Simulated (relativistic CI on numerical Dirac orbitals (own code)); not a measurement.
# Fr LXI: sensitivity of the levels to the model

Base calculation: Dirac-Coulomb-Breit CI, separate exchange-only KLI orbitals for each configuration, QED by a radiative potential, unscaled Slater integrals.

Configurations in the expansion (outside the closed core [Ne]): 3s²3p⁶3d⁹, 3s²3p⁵3d¹⁰, 3s3p⁶3d¹⁰, 3s²3p⁶3d⁸4s, 3s²3p⁶3d⁸4p, 3s²3p⁴3d¹⁰4s, 3s²3p⁶3d⁸4d, 3s²3p⁴3d¹⁰4p, 3s²3p⁵3d⁹4s, 3s²3p⁶3d⁸4f, 3s²3p⁴3d¹⁰4d, 3s²3p⁵3d⁹4p, 3s3p⁵3d¹⁰4s, 3s²3p⁶3d⁷4s², 3s3p⁵3d¹⁰4p, 3s²3p⁵3d⁹4d. Levels of other configurations are missing.

Variants: (1) Breit term removed. Shifts of the energy above 3s²3p⁶3d⁹ ²D5/2, in eV, for the lowest level and the first level of each name with at least 55 % of one term (blank where a level changes its place among those of its configuration and J or its character, or is not in the variant):

```tsv
Level	Base	Δ(1)
3s²3p⁶3d⁹ ²D5/2	0.00	0.00
3s²3p⁶3d⁹ ²D3/2	145.51	+2.60
3s²3p⁵3d¹⁰ ²P°3/2	624.02	+4.57
3s²3p⁵3d¹⁰ ²P°1/2	1321.78	+11.59
3s3p⁶3d¹⁰ ²S1/2	1635.83	+4.79
3s²3p⁶3d⁸4s ⁴F9/2	2416.38	+2.10
3s²3p⁶3d⁸4s ²F7/2	2420.27	+1.89
3s²3p⁶3d⁸4s ⁴F7/2	2561.11	+4.38
3s²3p⁶3d⁸4s ⁴F5/2	2562.19	+4.16
3s²3p⁶3d⁸4s ²G9/2	2579.00	+5.61
3s²3p⁶3d⁸4s ²G7/2	2579.98	+5.34
3s²3p⁶3d⁸4s ²P1/2	2582.53	+2.68
3s²3p⁶3d⁸4p ²P°1/2	2582.65	-3.02
3s²3p⁶3d⁸4p ²H°9/2	2706.78	+3.48
```

At this charge energies of transitions that change n are usually good to better than 1 %, and those within a shell (Δn = 0) to a few per cent.

Ionisation energy from the two ground configurations alone: base 6516.39 eV; Breit term removed 6522.52 eV. The NIST ASD value (theoretical) is 6516 eV.

LS names give the leading component of a level, which can be under half, so a name can repeat, a term be missing and a line seem to break the LS rules.

Of two timed runs behind this, the shorter took 0.64 s of wall time and the longer 0.83 s, on one thread (processor not recorded).
